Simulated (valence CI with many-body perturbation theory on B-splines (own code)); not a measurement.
# Level structure of Ra37+

Computed by valence CI with perturbative core correlation (CI+MBPT): five valence electrons over a frozen Dirac-Fock core [Kr] 4d10, a basis of 7 s, 7 p, 7 d, 7 f, 4 g, 2 h functions for each j, with the one-electron correlation potential Σ1 (screened to all orders), the two-electron term Σ2, the three-electron term Σ3, Breit, model QED; selected single and double excitations, second order for the rest, scaled by the run's own slope (own B-spline code, finite nucleus).

No measured spectrum was set against this ion. As an estimate, large intervals hold to a few tenths of a per cent, small ones and those within an open d or f shell to about a per cent. Among the levels kept, up to 960 cm⁻¹ of a level comes from second order outside the variational space, and about a tenth of that is noise between levels of different J, which matters for small intervals. Only levels of the ground parity were solved; by the run's estimate the other parity begins above the list, which can be wrong where configurations are misplaced.

Levels 136 to 180 of 194, with energies above the lowest level, (4f5/2^5) J=5/2. "Leading %" is the weight of the configuration and term that name the level; weights of strongly mixed levels are sums over their largest components and can fall short. In the jj column 3d3/2^4 stands for four electrons in 3d with j = 3/2.

```tsv
No.	Configuration	Term	J	E (cm⁻¹)	Leading %	Second component	Leading jj
136	4f⁵	²F°	5/2	379500	38	19 % 4f⁵ ⁴F°	4f5/2^2 4f7/2^3 (53 %)
137	4f⁵	²I°	11/2	381930	29	23 % 4f⁵ ⁴H°	4f5/2^2 4f7/2^3 (55 %)
138	4f⁵	²K°	15/2	382100	51	32 % 4f⁵ ²L°	4f5/2 4f7/2^4 (82 %)
139	4f⁵	²F°	7/2	382620	51	26 % 4f⁵ ²G°	4f5/2 4f7/2^4 (74 %)
140	4f⁵	²H°	9/2	383090	35	25 % 4f⁵ ⁴I°	4f5/2^2 4f7/2^3 (34 %)
141	4f⁵	²D°	3/2	384030	21	20 % 4f⁵ ⁴F°	4f5/2 4f7/2^4 (67 %)
142	4f⁵	⁴D°	1/2	391560	62	35 % 4f⁵ ²P°	4f5/2^2 4f7/2^3 (81 %)
143	4f⁵	⁴P°	3/2	394490	26	21 % 4f⁵ ²D°	4f5/2^2 4f7/2^3 (58 %)
144	4f⁵	²H°	9/2	394730	44	27 % 4f⁵ ²G°	4f5/2 4f7/2^4 (65 %)
145	4f⁵	²F°	7/2	394870	52	19 % 4f⁵ ⁴D°	4f5/2^2 4f7/2^3 (58 %)
146	4f⁵	²K°	13/2	397230	47	42 % 4f⁵ ²I°	4f5/2^2 4f7/2^3 (83 %)
147	4f⁵	²F°	5/2	397700	54	26 % 4f⁵ ²D°	4f5/2 4f7/2^4 (82 %)
148	4f⁵	⁴I°	15/2	397900	40	35 % 4f⁵ ²L°	4f5/2^2 4f7/2^3 (67 %)
149	4f⁵	⁴I°	11/2	399720	38	25 % 4f⁵ ²H°	4f5/2^2 4f7/2^3 (58 %)
150	4f⁵	⁴F°	9/2	401150	28	25 % 4f⁵ ²H°	4f5/2^2 4f7/2^3 (52 %)
151	4f⁵	²P°	3/2	403710	31	25 % 4f⁵ ²D°	4f5/2 4f7/2^4 (65 %)
152	4f⁵	⁴G°	5/2	403980	27	27 % 4f⁵ ⁴D°	4f5/2^2 4f7/2^3 (63 %)
153	4f⁵	²G°	7/2	407160	52	15 % 4f⁵ ²F°	4f5/2^2 4f7/2^3 (81 %)
154	4f⁵	²I°	13/2	408490	56	16 % 4f⁵ ²K°	4f5/2 4f7/2^4 (50 %)
155	4f⁵	²I°	11/2	416250	48	42 % 4f⁵ ⁴G°	4f5/2^2 4f7/2^3 (86 %)
156	4f⁵	⁴F°	5/2	416560	46	33 % 4f⁵ ²F°	4f5/2^2 4f7/2^3 (60 %)
157	4f⁵	²H°	9/2	419060	62	22 % 4f⁵ ²G°	4f5/2^2 4f7/2^3 (78 %)
158	4f⁵	²G°	7/2	419850	46	27 % 4f⁵ ²F°	4f5/2 4f7/2^4 (54 %)
159	4f⁵	²D°	3/2	422530	36	25 % 4f⁵ ⁴F°	4f5/2^2 4f7/2^3 (52 %)
160	4f⁵	²H°	11/2	424310	41	26 % 4f⁵ ²I°	4f5/2 4f7/2^4 (76 %)
161	4f⁵	²L°	15/2	435000	36	27 % 4f⁵ ²K°	4f7/2^5 (54 %)
162	4f⁵	²F°	5/2	439000	34	22 % 4f⁵ ⁴G°	4f5/2^2 4f7/2^3 (44 %)
163	4f⁵	⁴I°	13/2	442990	44	23 % 4f⁵ ²K°	4f5/2 4f7/2^4 (57 %)
164	4f⁵	²H°	11/2	444150	53	30 % 4f⁵ ²I°	4f5/2 4f7/2^4 (68 %)
165	4f⁵	⁴F°	7/2	445370	30	24 % 4f⁵ ⁴G°	4f5/2^2 4f7/2^3 (73 %)
166	4f⁵	²G°	7/2	447950	36	28 % 4f⁵ ⁴D°	4f5/2 4f7/2^4 (67 %)
167	4f⁵	²D°	5/2	448550	40	26 % 4f⁵ ²F°	4f5/2 4f7/2^4 (43 %)
168	4f⁵	²P°	3/2	454770	42	22 % 4f⁵ ⁴D°	4f5/2 4f7/2^4 (54 %)
169	4f⁵	²G°	9/2	458030	39	27 % 4f⁵ ⁴F°	4f5/2 4f7/2^4 (56 %)
170	4f⁵	²P°	1/2	458590	75	23 % 4f⁵ ⁴D°	4f5/2^2 4f7/2^3 (48 %)
171	4f⁵	²K°	15/2	463220	64	18 % 4f⁵ ⁴I°	4f5/2^2 4f7/2^3 (70 %)
172	4f⁵	²G°	9/2	464630	42	20 % 4f⁵ ²H°	4f5/2 4f7/2^4 (40 %)
173	4f⁵	²L°	17/2	464690	65	23 % 4f⁵ ²M°	4f5/2 4f7/2^4 (88 %)
174	4f⁵	²I°	13/2	469320	58	26 % 4f⁵ ²K°	4f5/2 4f7/2^4 (86 %)
175	4f⁵	²G°	9/2	470840	42	39 % 4f⁵ ²H°	4f5/2^2 4f7/2^3 (39 %)
176	4f⁵	⁴G°	7/2	472100	28	23 % 4f⁵ ²F°	4f5/2 4f7/2^4 (49 %)
177	4f⁵	²P°	3/2	473340	35	34 % 4f⁵ ²D°	4f7/2^5 (51 %)
178	4f⁵	²H°	11/2	476260	39	28 % 4f⁵ ²I°	4f5/2^2 4f7/2^3 (50 %)
179	4f⁵	⁴G°	9/2	481910	44	21 % 4f⁵ ²G°	4f5/2 4f7/2^4 (51 %)
180	4f⁵	²K°	15/2	482780	68	13 % 4f⁵ ²L°	4f5/2 4f7/2^4 (77 %)
```

Where two levels of one J and parity lie close, their mixing, g and order are uncertain.

Run time: the calculation behind this took 6.2 min (wall time) on one thread of Intel Xeon at 2.3 GHz. The host was shared with other jobs, which can slow a run.
